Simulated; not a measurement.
```yaml
crystal:
  periodic: [false, false, false]
  atoms:
    - {symbol: Al, position_ang: [0.652819, 1.128816, 0.002374]}
    - {symbol: H, position_ang: [1.026326, 1.405588, -0.793568]}
    - {symbol: H, position_ang: [0.626866, 1.730876, 0.802375]}
    - {symbol: N, position_ang: [0.022908, 0.047290, -0.000372]}
    - {symbol: C, position_ang: [-0.496993, -0.254388, 0.791321]}
    - {symbol: C, position_ang: [-0.009795, -0.493546, -0.680529]}
    - {symbol: H, position_ang: [-1.069434, -0.337134, 0.532449]}
    - {symbol: H, position_ang: [-0.454222, 0.165768, 1.186826]}
    - {symbol: H, position_ang: [-0.232764, -0.843350, 1.035957]}
    - {symbol: H, position_ang: [0.338481, -0.251054, -1.385831]}
    - {symbol: H, position_ang: [0.239779, -1.275552, -0.536290]}
    - {symbol: H, position_ang: [-0.736974, -0.589455, -1.039916]}
basis:
  gaussian: {orbitals: def2-mTZVP}
hamiltonian: {xc: {name: PBE0-DH}}
scf: {omitted_lower_state_checks: [starts]}
output: {forces: true}
```

```sh
$ dft run in.yaml --threads 4 --pin off --events-out ev --progress --plain --max-ram 3916MiB
```

It prints (some lines left out):

```
Functional definition: PBE0-DH
987 factors; integrals over basis functions are off by at most 4.5e-4 eV
mean field evaluation 1: about -10157.3601 eV, gradient 1.4e2 eV
mean field evaluation 2: about -10157.4607 eV, gradient 1.4e2 eV
mean field evaluation 4: about -10186.1231 eV, gradient 2.4e1 eV
mean field evaluation 8: about -10187.2468 eV, gradient 3.1e-1 eV
mean field evaluation 16: about -10187.2470 eV, gradient 7.2e-5 eV
mean field -10187.24702598 eV, -374.3744230406 hartree, gradient 3.6e-6 eV, S^2 0.000000; 0 other end points of the search recorded, 0 dependent functions left out
8 core orbitals not correlated: weight in the atoms' cores, before any rotation towards them, 0.997 or more for the frozen orbitals, at most 0.001 for the correlated occupied ones
reference -10187.24704726 eV, -374.3744238229 hartree; 12, 12 occupied and 83, 83 virtual orbitals, 987 factors
second order -16.51620547 eV of doubles, -0.00000000 eV of singles
Total energy: -10189.31157295 eV, -374.4502937424 hartree
Atom 0 at     0.652819     1.128816     0.002374 Å, force    11.197252    17.072140    11.504964 eV/Å
Atom 1 at     1.026326     1.405588    -0.793568 Å, force    17.309605    12.695793   -35.964373 eV/Å
Atom 2 at     0.626866     1.730876     0.802375 Å, force    -0.760704    17.978723    24.263600 eV/Å
Atom 3 at     0.022908     0.047290    -0.000372 Å, force    14.072974    51.626100    46.132115 eV/Å
Atom 4 at    -0.496993    -0.254388     0.791321 Å, force     5.003515   -34.975377    -4.298543 eV/Å
Atom 5 at    -0.009795    -0.493546    -0.680529 Å, force     2.182920   -60.712942   -80.006249 eV/Å
Atom 6 at    -1.069434    -0.337134     0.532449 Å, force   -64.641420   -10.357878   -23.380086 eV/Å
Atom 7 at    -0.454222     0.165768     1.186826 Å, force     3.668880    68.274647    69.952164 eV/Å
Atom 8 at    -0.232764    -0.843350     1.035957 Å, force    16.789360   -41.902070    18.408970 eV/Å
Atom 9 at     0.338481    -0.251054    -1.385831 Å, force    10.242909     4.615375   -19.005406 eV/Å
Atom 10 at     0.239779    -1.275552    -0.536290 Å, force     5.992768   -19.961793     2.112176 eV/Å
Atom 11 at    -0.736974    -0.589455    -1.039916 Å, force   -21.058058    -4.352718    -9.719333 eV/Å
Dipole moment:    -0.101023    -0.196936     0.106510 e Å
Checks for a lower state left out: starts
```

(1) Something in this input is off. What?

Answers

(1) The geometry is squeezed to about two thirds of its size. The calculation finished and met its thresholds. The result belongs to that input, not to the species as meant.

The run behind this (12 atoms in its input) needed 4 s of wall time on 4 threads of Arm Neoverse V1. The host was shared, and the program was a development build.
